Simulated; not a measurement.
Input (RI-MP2/def2-TZVPPD):
A basis named .json is the Basis Set Exchange file of that set.

Input:
```yaml
crystal:
  periodic: [false, false, false]
  atoms:
    - {symbol: Zr, position_ang: [0.02771711, -0.22005480, 0.34240036]}
    - {symbol: O, position_ang: [-0.05811868, -1.65909430, -0.67111565]}
    - {symbol: O, position_ang: [0.70364923, 1.37833465, -0.58152725]}
    - {symbol: O, position_ang: [-0.78411610, 1.38103364, -0.45935892]}
basis:
  gaussian:
    orbitals: def2-TZVPPD.json
    fitting: {mean_field: def2-universal-jkfit, correlation: def2-TZVPPD-RIFIT.json}
total_charge: -1
magnetization: {spin_polarized: true, initial_magnetization: 1}
correlation: {method: mp2, electrons: outside_noble_gas}
```

End of the output:

```
integrals: 0.13 GiB planned
486 factors; integrals over basis functions are off by at most 9.2e-1 eV
452 factors; integrals over basis functions are off by at most 9.7e-1 eV
mean field: 0.48 GiB planned
mean field evaluation 1: about -7375.2812 eV, gradient 3.3e1 eV
mean field evaluation 2: about -7373.6590 eV, gradient 4.3e1 eV
mean field evaluation 4: about -7380.6917 eV, gradient 1.3e0 eV
mean field evaluation 8: about -7380.7654 eV, gradient 9.4e-3 eV
mean field evaluation 16: about -7380.3119 eV, gradient 3.0e0 eV
mean field evaluation 32: about -7378.2650 eV, gradient 5.9e0 eV
mean field -7380.76545122 eV, -271.2381274697 hartree, gradient 5.0e-6 eV, S^2 0.752648; 5 other end points of the search recorded, 0 dependent functions left out
7 core orbitals not correlated
reference -7380.76545122 eV, -271.2381274697 hartree; 12, 11 occupied and 157, 158 virtual orbitals, 452 factors
second order -23.31656182 eV of doubles, -0.00000000 eV of singles
Total energy: -7404.08201304 eV, -272.0949953121 hartree
```
